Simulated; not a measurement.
The numbers below are computed, except where a source is named.
Excited configurations of Db I: one electron is placed in a higher orbital outside [Rn] 5f14 6d2 7s2. The ground configuration is [Rn] 5f14 6d3 7s2. Code: a radial shooting solver on a logarithmic mesh with Libxc functionals. Model: scalar-relativistic Kohn-Sham, PBE, spin-unpolarised, spherical densities, finite nucleus; Fermi nuclear charge, rms radius 5.96 fm (estimated from 0.836 A^(1/3) + 0.57 fm). Excitation = E - E(ground); binding = E(ion) - E, where the ion is the core of charge +1; n* = 1/sqrt(2 binding) in atomic units, and the quantum defect is n - n*.

outer orbital  excitation (eV)  binding (eV)     n*  quantum defect  eigenvalue (eV)  <r> (bohr)
6f                       5.717         0.921  3.844           2.156           -0.429       16.98
7p                       2.332         4.306  1.778           5.222           -2.112       4.743
7d                       5.091         1.547  2.965           4.035           -0.722       10.84
7f                       5.995         0.643  4.598           2.402           -0.367       28.56

The Delta-SCF ionisation energy is 6.638 eV (NIST Atomic Spectra Database: 6.8 eV, theoretical). Self-interaction in the functional shifts the binding energies and quantum defects, so they are the method's values and not measured ones. Spin polarisation and multiplet splitting are left out, so open shells lie too high by an amount that depends on their filling. Spin-orbit splitting is averaged out at the scalar-relativistic level.

Beside tabulated values, note that spin-unpolarised runs miss the spin-polarisation part of the exchange energy of open shells, and scalar-relativistic runs lack spin-orbit coupling.

Run times: 6 timed runs behind this took 0.21 to 0.29 s of wall time each (median 0.23 s), on one thread (processor not recorded).
